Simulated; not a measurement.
Program: an electronic-structure code. Geometries: PBE0-D4/def2-TZVP. ΔE: electronic, gas phase. CBS: MP2 limit from def2 TZ/QZ plus the TZ coupled-cluster correction, frozen cores. Functionals use def2-TZVPP. B3LYP here is the variant with VWN-RPA as its local correlation; programs differ in this. Scalar relativity is left out up to krypton. One conformer a species, not always the lowest.

Consider the redistribution: `B[SiH2]C(F)Cl` + `C[S][ZnH]` → `B[S][ZnH]` + `C[SiH2]C(F)Cl`.

`B[SiH2]C(F)Cl`:

Cartesian coordinates in Å:
```
B -0.436 -1.861 -0.045
Si 0.286 -0.122 0.657
C 0.048 1.311 -0.585
F -1.283 1.457 -0.888
Cl 0.656 2.837 0.100
H -0.586 -2.788 0.695
H -0.691 -2.026 -1.200
H -0.337 0.300 1.938
H 1.756 -0.281 0.853
H 0.587 1.172 -1.525
```

`C[S][ZnH]`:

Cartesian coordinates in Å:
```
C -0.797 0.174 0.796
S 0.589 1.151 0.121
Zn 1.429 -0.193 -1.360
H -0.450 -0.734 1.287
H -1.528 -0.077 0.028
H -1.285 0.803 1.541
H 2.042 -1.124 -2.413
```

`B[S][ZnH]`:

```xyz
6

B    -0.533    0.888   -0.556
S     1.177    0.914   -0.077
Zn    0.912   -1.090    0.757
H    -0.993    1.837   -1.117
H    -1.244   -0.058   -0.332
H     0.681   -2.491    1.326
```

`C[SiH2]C(F)Cl`:

```xyz
11

C     0.601   -0.745    1.251
Si   -0.610   -0.518   -0.142
C    -0.227    1.110   -1.066
F    -0.321    2.181   -0.213
Cl    1.429    1.043   -1.727
H     1.621   -0.814    0.867
H     0.379   -1.657    1.808
H     0.548    0.100    1.941
H    -2.008   -0.405    0.354
H    -0.536   -1.603   -1.154
H    -0.877    1.309   -1.920
```

```
             level  ΔE (kJ/mol)
           ωB97M-V       -195.3
               PBE       -186.6
              PBE0       -188.8
             B3LYP       -183.7
     HF/def2-TZVPP       -177.7
   CCSD/def2-TZVPP       -190.6
CCSD(T)/def2-TZVPP       -194.4
     HF/def2-QZVPP       -176.9
```

(1) What does CCSD(T)/CBS give? (An estimate is asked.)

Largest T1 diagnostic among the species: 0.017.

## Answers

(1) The calculation gave: -191.7 kJ/mol. The listed levels differ from it by -3.6, 5.1, 2.9, 8.0, 14.0, 1.1, -2.7, 14.8 kJ/mol.

In def2-TZVPP, CCSD(T) changes the Hartree–Fock value by −16.7 kJ/mol (the triples alone add −3.8 kJ/mol) and MP2 changes it by −25.7 kJ/mol.

CCSD(T)/CBS has its own doubt, a few kJ/mol, so smaller differences from it don't rank the levels.

Wall times of runs on species here (6 to 11 atoms): PBE0-D4/def2-TZVPP single point (4 runs), 1.5 to 3.1 s each on 2 to 4 threads; B97M-V/def2-TZVPP single point (2 runs), 4.7 to 6.5 s each on 2 to 4 threads; wB97M-V/def2-TZVPP single point (4 runs), 6 to 12 s each on 2 to 4 threads; PBE0-D4/def2-TZVP relaxation (4 runs), 11 to 55 s each on 2 to 4 threads; PBE0-D4/def2-TZVP vibrational analysis (2 runs), 43 to 59 s each on 2 to 4 threads; CCSD(T)/def2-TZVPP single point (2 runs), 2.3 min each on 4 threads. They ran on various AMD EPYC and Arm Neoverse processors. The hosts were shared, so the times are rough. The program was a development build.
